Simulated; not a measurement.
Question: Excited configurations of U3+: one electron is placed in a higher orbital outside [Rn] 5f2. The ground configuration is [Rn] 5f3. Method: scalar-relativistic Kohn-Sham, PBE, spin-polarised, spherical densities, point nucleus; open shells are filled with parallel spins first (spin-orbit coupling, left out, can overturn this in heavy ions); computed with a radial shooting solver on a logarithmic mesh with Libxc functionals. Excitation = E - E(ground); binding = E(ion) - E, where the ion is the core of charge +4; n* = 4/sqrt(2 binding) in atomic units, and the quantum defect is n - n*.

outer orbital  excitation (eV)  binding (eV)     n*  quantum defect  eigenvalue (eV)  <r> (bohr)
6d                       4.796        28.527  2.762           3.238          -24.207       2.457
6f                      19.677        13.647  3.994           2.006          -11.571       4.615
7s                       5.967        27.357  2.821           4.179          -24.155       3.172
7d                      18.710        14.614  3.860           3.140          -12.928       5.164
7f                      24.286         9.038  4.908           2.092           -7.911       7.879

Estimate the row for 7p.

Answer: excitation (eV) 12.270; binding (eV) 21.054; n* 3.216; quantum defect 3.784; eigenvalue (eV) -18.561; <r> (bohr) 3.865. The Delta-SCF ionisation energy is 33.324 eV (NIST Atomic Spectra Database: 37 eV, measured). Self-interaction in the functional shifts the binding energies and quantum defects, so they are the method's values and not measured ones. Open shells are spherical and high-spin; term and fine-structure splittings are not resolved. Spin-orbit splitting is averaged out at the scalar-relativistic level.

Cost: 8 timed runs behind this took 0.3 to 0.33 s of wall time each (median 0.3 s), on one thread (processor not recorded).
